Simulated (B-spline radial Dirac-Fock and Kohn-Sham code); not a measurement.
# Compton profile of U⁶⁷⁺

System: U⁶⁷⁺, [Ar] 3d7.

Input of the calculation (task.json; shells as n, l, electrons):

```json
{"items": [{
  "Z": 92,
  "q": 67,
  "cfg": [[1, 0, 2], [2, 0, 2], [2, 1, 6], [3, 0, 2], [3, 1, 6], [3, 2, 7]],
  "A": 238,
  "rrms": 5.8571,
  "do": ["scatter"],
  "s": [0.0, 0.09, 0.11, 0.14, 0.17, 0.21, 0.26, 0.32, 0.39, 0.48, 0.59, 0.73, 0.9, 1.11, 1.37, 1.7, 2.09, 2.58, 3.19, 3.93, 4.85, 5.99, 7.39],
  "pz": [0, 0.1, 0.15, 0.21, 0.31, 0.46, 0.67, 0.98, 1.4, 2.1, 3.1, 4.5, 6.5, 9.6, 14.0, 20.0, 30.0, 44.0, 64.0, 94.0, 140.0],
  "hv_scatter": [5000, 10000, 17479.3, 50000, 100000, 200000, 500000, 1000000]
}]}
```

Command: `python xray_run.py task.json out`

The computed values come from a B-spline atomic structure program: the impulse approximation on configuration-average Dirac-Fock orbitals. pz is in atomic units of momentum; subshell profiles are per electron, for a selection of subshells; open shells are spread over both j values by their weights.

```tsv
pz	J total	J 1s1/2	J 3p3/2	J 3d3/2	J 3d5/2
0	0.6362	0.00743	0.0357	0.0230	0.0237
0.98	0.6345	0.00743	0.0357	0.0230	0.0237
1.4	0.6326	0.00742	0.0357	0.0230	0.0237
2.1	0.6281	0.00742	0.0357	0.0230	0.0237
3.1	0.6185	0.00741	0.0355	0.0230	0.0237
4.5	0.5988	0.00739	0.0348	0.0230	0.0237
6.5	0.5588	0.00734	0.0323	0.0229	0.0235
9.6	0.4762	0.00725	0.0251	0.0221	0.0226
14	0.3478	0.00705	0.0125	0.0188	0.0190
20	0.2136	0.00668	0.00338	0.0117	0.0114
30	0.1015	0.00589	0.00174	0.00359	0.00324
44	0.04202	0.00464	0.00111	0.000570	0.000466
64	0.01569	0.00305	0.000292	5.42e-05	3.84e-05
94	0.005420	0.00152	4.06e-05	3.43e-06	1.96e-06
140	0.001625	0.000548	3.77e-06	< 1e-6	< 1e-6
```

J(0) = 0.6362. The 3p3/2 subshell gives the largest part, 22 %.

Mean momentum ⟨p⟩ by subshell (a.u.): 1s1/2 111, 2s1/2 39.8, 2p1/2 51.5, 2p3/2 41.6, 3s1/2 20.6, 3p1/2 24.3, 3p3/2 21.5, 3d3/2 25.6, 3d5/2 24.7.
